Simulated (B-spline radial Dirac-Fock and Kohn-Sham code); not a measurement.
# EELS cross sections of the Bk M2 (3p1/2) edge

System: the free berkelium atom, [Rn] 5f9 7s2. Method: the first Born approximation with generalised oscillator strengths from a Dirac-Hartree-Slater potential (longitudinal and transverse terms; continuum final states only, so no white lines or fine structure). Computed with an atomic code on a B-spline grid. The edge is taken at 6138.0 eV (tabulated value).

The run's input, task.json:

```json
{"items": [{
  "Z": 97,
  "q": 0,
  "cfg": [[1, 0, 2], [2, 0, 2], [2, 1, 6], [3, 0, 2], [3, 1, 6], [3, 2, 10], [4, 0, 2], [4, 1, 6], [4, 2, 10], [4, 3, 14], [5, 0, 2], [5, 1, 6], [5, 2, 10], [5, 3, 9], [6, 0, 2], [6, 1, 6], [7, 0, 2]],
  "A": 247,
  "rrms": 5.8153,
  "do": "eels",
  "beams": [[60, 5], [60, 10], [60, 20], [80, 5], [100, 5], [120, 5], [120, 20], [120, 100], [200, 10], [200, 20], [200, 50], [200, 100], [300, 20], [300, 100]],
  "edges": {"M2": 6138.0}
}]}
```

Launch: `python xray2_run.py task.json out`

Edge shape dσ/dE in barn per eV:

```
E − edge (eV)  120 kV, 100 mrad  200 kV, 10 mrad  300 kV, 20 mrad
            1            0.0432          0.00408           0.0165
            3            0.0408          0.00369           0.0150
            6            0.0412          0.00347           0.0142
           10            0.0441          0.00343           0.0141
           15            0.0477          0.00347           0.0144
           20            0.0498          0.00349           0.0146
           30            0.0511          0.00347           0.0146
           40            0.0513          0.00343           0.0144
           50            0.0513          0.00340           0.0143
           65            0.0511          0.00338           0.0143
           80            0.0507          0.00335           0.0142
          100            0.0502          0.00331           0.0140
          125            0.0496          0.00326           0.0138
          150            0.0490          0.00321           0.0137
          200            0.0478          0.00311           0.0133
          250            0.0466          0.00302           0.0130
          300            0.0455          0.00293           0.0127
```

For the first setting the maximum lies 50 eV above the edge. The intensity 300 eV above the edge is 89 % of the maximum.
